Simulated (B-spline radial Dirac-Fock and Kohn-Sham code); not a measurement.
No 3d5/2: cross section and angular parameters

System: the No atom in the configuration [Rn] 5f14 7s2; threshold 4742.1 eV (orbital energy of the model). The computed values come from a radial B-spline solver: Dirac-Hartree-Slater photoionisation with a Latter tail; cross sections with all multipoles, angular parameters from the dipole term and its interference with E2.

The run's input, task.json:

```json
{"items": [{
  "Z": 102,
  "q": 0,
  "cfg": [[1, 0, 2], [2, 0, 2], [2, 1, 6], [3, 0, 2], [3, 1, 6], [3, 2, 10], [4, 0, 2], [4, 1, 6], [4, 2, 10], [4, 3, 14], [5, 0, 2], [5, 1, 6], [5, 2, 10], [5, 3, 14], [6, 0, 2], [6, 1, 6], [7, 0, 2]],
  "A": 259,
  "rrms": 5.8989,
  "do": "xps",
  "hv": [57.0, 88.2, 100, 123.0, 150, 175.0, 189.0, 251.0, 254.0, 272.0, 400, 615.0, 628.0, 800, 1253.6, 1280.0, 1410.0, 1550.0, 1780.0, 1880.0, 1960.0, 2210.0, 3290.0, 4190.0, 6000, 6460.0, 7680.0, 12000, 14100.0, 15000]
}]}
```

Run with: `python xray2_run.py task.json out`

```
hν (eV)  σ (kb)      β       γ       δ
   6000     106  0.984  -0.368  -0.005
   6460       ?      ?       ?       ?
   7680    51.9  1.198   0.022   0.068
  12000    13.0  1.251   0.964   0.153
  14100    7.73  1.225   1.306   0.185
  15000    6.30  1.211   1.434   0.199
```

Q: Give the values at 6460 eV.

A: σ = 86.1 kb, β = 1.077, γ = -0.280, δ = 0.022.
